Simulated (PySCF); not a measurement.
C3H10Ge2.
Z-matrix (Å and degrees, PBE0-D3(BJ)/def2-SVP geometry), rows numbered from 1:
```
C 
C   1  1.3357
C   2  1.4892  1  125.60
Ge  3  1.9793  2  111.83  1  -101.88
Ge  4  2.4244  3  111.36  2   -48.64
H   1  1.0926  2  121.35  3   178.25
H   1  1.0951  2  121.50  3    -1.82
H   2  1.0979  1  118.33  3  -177.98
H   3  1.1017  2  111.54  1   138.27
H   3  1.1013  2  111.43  1    17.70
H   4  1.5426  3  108.44  2    71.89
H   4  1.5448  3  109.27  2  -169.99
H   5  1.5403  4  110.58  3    52.84
H   5  1.5417  4  110.33  3   -66.72
H   5  1.5397  4  110.97  3   173.21
```

The computed photoelectron lines, unassigned: C 1s: 289.88 (area 1), 290.37 (area 1), 290.57 (area 1) eV.

Computed with delta-SCF UKS SCAN, pcX-2 on the ionised atom, pcseg-1 elsewhere, spin-free X2C in PySCF 2.14.0. One conformer (not necessarily the lowest) at the PBE0-D3(BJ)/def2-SVP geometry, without solvent, vibrations or thermal averaging.

Problem. Assign the C 1s lines to atoms.

Solution. 289.88 eV: C1 (terminal =CH2 carbon); 290.37 eV: C3 (sp3 carbon bound to germanium); 290.57 eV: C2 (alkene CH carbon). The listed C 1s values span 0.69 eV, from C1 (bonded to C (double bond) and 2 H) to C2 (bonded to C (double bond), C and H). The widest gap between neighbouring values is 0.49 eV, between 289.88 and 290.37 eV. Summing the Pauling electronegativity differences to the bonded atoms, each weighted by its formal bond order, gives -0.70 for the lowest site and -0.35 for the highest; no listed site has a larger sum than the highest. The smallest sum, -1.24, belongs to C3, 0.49 eV above the lowest.

Bonded neighbours of each site: C1: C (double bond) and 2 H; C2: C (double bond), C and H; C3: C, 2 H and Ge.

Problem. Which photon energy gives electrons from C 1s of C3 a kinetic energy of 20 eV, and what is their de Broglie wavelength?

Solution. hν = 290.37 + 20 = 310.37 eV, recoil neglected; λ = 12.264 Å/√(E/eV) = 2.74 Å.

No level of germanium is listed.

The run took 39 s wall on one thread of an Arm Neoverse V1 (shared host).
